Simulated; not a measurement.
# Reading a saddle point

A first-order saddle point of C$_{2}$H$_{7}$AlS, closed shell, PBE0-D4/def2-TZVP, with one imaginary mode of 1309i cm⁻¹:

```xyz
11
angstrom
Al 0.0393 -0.4543 -0.7024
C 0.6710 1.3760 0.1718
S 0.9473 -0.1433 -2.5399
H 0.9710 0.9511 -1.1391
C -1.0242 -1.5123 0.5226
H 1.2598 2.2488 -0.1246
H 1.1711 0.9549 1.0510
H -0.3183 1.7554 0.4503
H -1.9246 -0.9729 0.8297
H -0.4599 -1.7539 1.4274
H -1.3326 -2.4494 0.0533
```

Program: an electronic-structure code. Basis: def2-TZVPP and def2-QZVPP. Cores are frozen in the correlated methods. Extrapolation: Hartree–Fock as exp(−7.88 √X), correlation as X^−2.97.

Problem. Which contacts change along the imaginary mode, and what lies on either side? (A judgement: the text doesn't fix the answer.)

Solution. By the calculation: The step is C₂H₇AlS ([CH3][Al]([CH3])[SH]) → CH₃AlS ([CH3][Al][S]) + CH₄, with the molecules in contact on both sides. Shortening one way: C2–H4; lengthening the same way: Al1–C2, S3–H4.
```csv
pair,one side (Å),saddle (Å),other side (Å)
C2–H4,3.29,1.41,1.09
Al1–C2,1.95,2.12,3.35
S3–H4,1.34,1.78,3.27
```

Problem. Which side is lower, and how far does the saddle lie above each? (An estimate is asked for; the value comes from the calculation.)

Solution. The calculation gives: The side with Al1–C2, S3–H4 short is lower by 0.818 eV; the saddle lies 1.957 eV above it and 1.140 eV above the other (CCSD(T) at an estimated basis limit (MP2 extrapolated from triple and quadruple zeta, plus CCSD(T) − MP2 in triple zeta); electronic energies).

The T1 diagnostic stays at or below 0.016.

Labels in which every atom is bracketed show which atoms are joined, not bond orders.

For scale, one of the runs: CCSD(T)/def2-TZVPP, 244 basis functions, launched by `dft run in.yaml --threads 4 --pin off --events-out ev --progress --plain --max-ram 9574MiB`. Hardware: 4 CPU threads of an Intel Xeon, shared host. Wall time 2.3 min; peak host memory 4.5 GiB.
